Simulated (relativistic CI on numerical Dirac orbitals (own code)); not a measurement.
**Ne⁺ to Og⁺: a trend down a group**

These numbers are calculated, not measured: Dirac-Coulomb-Breit CI, separate exchange-only KLI orbitals for each configuration, QED by a radiative potential, valence Slater integrals scaled by 0.85 (own radial code, finite nucleus).

Each species is treated in one configuration, given outside its closed core. Radial values are for the open shell of highest l, unscaled and averaged over j; ζ includes the Breit term. Labels give the leading LS character, summed over repeated terms.

```tsv
Ion	Configuration	Its lowest level	LS weight (%)	⟨r⟩ (bohr)	⟨r²⟩ (bohr²)	g_J	g√(J(J+1))	Next level	E (cm⁻¹)
Ne⁺	2p⁵	²P°3/2	100	0.8757	0.9827	1.334	2.58	²P°1/2	763.66
Ar⁺	3p⁵	²P°3/2	100	1.56	2.871	1.334	2.58	²P°1/2	1446.9
Kr⁺	4p⁵	²P°3/2	100	1.841	3.916	1.334	2.58	²P°1/2	5405.7
Xe⁺	5p⁵	?	?	?	?	?	?	?	?
Rn⁺	6p⁵	²P°3/2	100	2.358	6.312	1.334	2.58	²P°1/2	32242
Og⁺	7p⁵	²P°3/2	100	2.533	7.36	1.334	2.58	²P°1/2	89520
```

Problem. Fill in the row of Xe⁺.

Solution. Its lowest level ²P°3/2; LS weight (%) 100; ⟨r⟩ (bohr) 2.207; ⟨r²⟩ (bohr²) 5.546; g_J 1.334; g√(J(J+1)) 2.58; Next level ²P°1/2; E (cm⁻¹) 10735.

With one configuration, terms of near-neutral atoms and ions can be 10 to 25 % off, and close levels can change places.

Time and hardware: 6 timed runs behind this needed 0.05 to 0.2 s of wall time each (median 0.09 s), on one thread (processor not recorded).
